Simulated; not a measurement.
# Match the barriers

Saddle point of CH6GeO2, singlet (CH₆GeO₂ ([CH3][O][GeH2][OH]) → CH₄GeO ([CH2]1[O][GeH2]1) + H₂O; bonds formed: Ge1–C4, O2–H5; bonds broken: Ge1–O2, C4–H5), PBE0-D4/def2-TZVP structure:

Ge1  (-0.396, -0.542, 0.795)
O2  (0.845, 1.119, 0.883)
O3  (-0.970, -1.242, -0.737)
C4  (0.037, -0.281, -1.233)
H5  (0.667, 0.741, -0.199)
H6  (0.541, -1.487, 1.540)
H7  (-1.563, 0.109, 1.547)
H8  (0.410, 1.963, 1.055)
H9  (0.858, -0.805, -1.727)
H10  (-0.430, 0.426, -1.924)
(Å)

Computed with an electronic-structure code (basis: def2-TZVPP, with def2-QZVPP for the basis limit); correlated methods freeze the cores. Filled d shells of the heavier atoms are correlated. The def2 sets are not built for correlating such inner shells, so the correlated values are less sure here. Extrapolation: Hartree–Fock as exp(−7.88 √X), correlation as X^−2.97. Four methods, as single points on the PBE0-D4 structures, gave these electronic barriers from the start structure: 276.3, 300.5, 320.7, 407.3 kJ/mol.

Q: The methods were, in alphabetical order, CCSD(T), HF, PBE-D4, r2SCAN-D4. Which gave which? (A judgement: the text doesn't fix the answer.)

A: By the calculation: PBE-D4 276.3; r2SCAN-D4 300.5; CCSD(T) 320.7; HF 407.3 kJ/mol. For comparison, CCSD(T) at an estimated basis limit (MP2 extrapolated from triple and quadruple zeta, plus CCSD(T) − MP2 in triple zeta) gives 319.9 kJ/mol.

The T1 diagnostic stays at or below 0.014.

Labels in which every atom is bracketed show which atoms are joined, not bond orders.

For scale, one of the runs: CCSD(T)/def2-TZVPP, 225 basis functions, launched by `dft run in.yaml --threads 4 --pin off --events-out ev --progress --plain --max-ram 9574MiB`. Time: 2.7 min of wall clock on 4 CPU threads of an Arm Neoverse V1; the host was shared. Peak host memory: 3.9 GiB.
